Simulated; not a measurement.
Neutral lutetium, configuration [Xe] 4f14 5d1 6s1.5 6p0.5 (fractional occupations, a model configuration). All-electron calculation, scalar-relativistic Kohn-Sham, exchange-only PBE, spin-polarised, spherical densities, finite nucleus; open shells are filled with parallel spins first (spin-orbit coupling, left out, can overturn this in heavy ions); Fermi nuclear charge, rms radius 5.37 fm. Program: a radial shooting solver on a logarithmic mesh with Libxc functionals.

Normalised radial functions P(r) = r R(r), r in bohr:

| r | 5p down | 4f up | 4f down |
|---|---|---|---|
| 0.0008282 | 0.0010 | 0.0000 | 0.0000 |
| 0.00115 | 0.0017 | 0.0000 | 0.0000 |
| 0.001583 | 0.0029 | 0.0000 | 0.0000 |
| 0.00218 | 0.0050 | 0.0000 | 0.0000 |
| 0.003027 | 0.0087 | 0.0000 | 0.0000 |
| 0.004168 | 0.0148 | 0.0000 | 0.0000 |
| 0.00574 | 0.0250 | 0.0000 | 0.0000 |
| 0.007969 | 0.0418 | 0.0000 | 0.0000 |
| 0.01097 | 0.0674 | 0.0001 | 0.0001 |
| 0.01511 | 0.1043 | 0.0003 | 0.0003 |
| 0.02098 | 0.1533 | 0.0009 | 0.0009 |
| 0.02889 | 0.2030 | 0.0028 | 0.0028 |
| 0.03979 | 0.2308 | 0.0083 | 0.0083 |
| 0.05523 | 0.1942 | 0.0238 | 0.0239 |
| 0.07606 | 0.0566 | 0.0621 | 0.0623 |
| 0.1047 | -0.1614 | 0.1475 | 0.1479 |
| 0.1454 | -0.3241 | 0.3173 | 0.3182 |
| 0.2002 | -0.2162 | 0.5800 | 0.5816 |
| 0.2758 | 0.1745 | 0.8946 | 0.8971 |
| 0.3828 | 0.4868 | 1.1419 | 1.1449 |
| 0.5272 | 0.2677 | 1.1742 | 1.1771 |
| 0.7318 | -0.3911 | 0.9850 | 0.9868 |
| 1.008 | -0.9017 | 0.6969 | 0.6967 |
| 1.388 | -0.9243 | 0.4214 | 0.4187 |
| 1.927 | -0.5804 | 0.2140 | 0.2092 |
| 2.653 | -0.2372 | 0.0939 | 0.0889 |
| 3.654 | -0.0590 | 0.0340 | 0.0304 |
| 5.072 | -0.0074 | 0.0089 | 0.0075 |
| 6.985 | -0.0004 | 0.0016 | 0.0013 |
| 9.619 | 0.0000 | 0.0002 | 0.0001 |
| 13.35 | 0.0000 | 0.0000 | 0.0000 |
| 18.39 | 0.0000 | 0.0000 | 0.0000 |

5p down: eigenvalue -31.114 eV, 3 radial nodes at r = 0.0832, 0.243, 0.609 bohr, <r> = 1.39 bohr, 90 % of the charge inside 2.05 bohr. 4f up: eigenvalue -9.289 eV, 0 radial nodes, <r> = 0.728 bohr, 90 % of the charge inside 1.26 bohr. 4f down: eigenvalue -9.203 eV, 0 radial nodes, <r> = 0.723 bohr, 90 % of the charge inside 1.24 bohr.

The run behind this took 0.39 s (wall time) on one thread of Intel Xeon Platinum 8375C. The host was shared with other jobs.
